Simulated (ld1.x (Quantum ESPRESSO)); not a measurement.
Cutoff test, Ra (Z = 88), TM

- Element: radium
- Generator: ld1.x (Quantum ESPRESSO) 7.5
- Type: norm-conserving Troullier–Martins (Kleinman–Bylander form)
- Functional: BP86
- Relativity: scalar-relativistic
- Frozen core: [Rn]
- Valence charge: 2
- Reference configuration: 6d0 7s2 7p0
- Partial waves: 7p (bound, empty): rc 4.20 bohr; 6d (bound, empty): rc 3.20 bohr; 7s (bound): rc 3.25 bohr
- Local potential: the s channel
- Core correction: none

The pseudo-atom Hamiltonian at the reference potential is diagonalised in spherical Bessel functions j_l(qr) that vanish at 20 bohr, with q² up to the cutoff. All-electron valence levels (Ry): 7p -0.0793, 6d -0.1054, 7s -0.2512.

How do the lowest levels (Ry) of each channel move with the cutoff, and are there ghosts?

| cutoff (Ry) | p #1 | p #2 | d #1 | d #2 | s #1 | s #2 | f #1 | Σ f·Δε (mRy) |
| --- | --- | --- | --- | --- | --- | --- | --- | --- |
| 8 | -0.0791 | 0.0487 | -0.1053 | 0.0478 | -0.2500 | 0.0023 | 0.0828 | 2.4 |
| 10 | -0.0791 | 0.0487 | -0.1053 | 0.0478 | -0.2502 | 0.0022 | 0.0828 | 2.1 |
| 12 | -0.0791 | 0.0487 | -0.1053 | 0.0478 | -0.2507 | 0.0021 | 0.0828 | 1.0 |
| 15 | -0.0791 | 0.0486 | -0.1054 | 0.0478 | -0.2510 | 0.0021 | 0.0828 | 0.4 |
| 18 | -0.0791 | 0.0486 | -0.1054 | 0.0478 | -0.2510 | 0.0021 | 0.0828 | 0.4 |
| 400 | -0.0792 | 0.0486 | -0.1054 | 0.0478 | -0.2512 | 0.0020 | 0.0828 | 0.0 |

Result: no extra level below or beside the all-electron valence levels (p, d, s, f tested); 10 mRy is reached at 6 Ry and 1 mRy at 12 Ry.

Its largest configuration-test error is +333 meV.

Time and hardware: the run behind this took 4.4 s of wall time on one thread (processor not recorded).
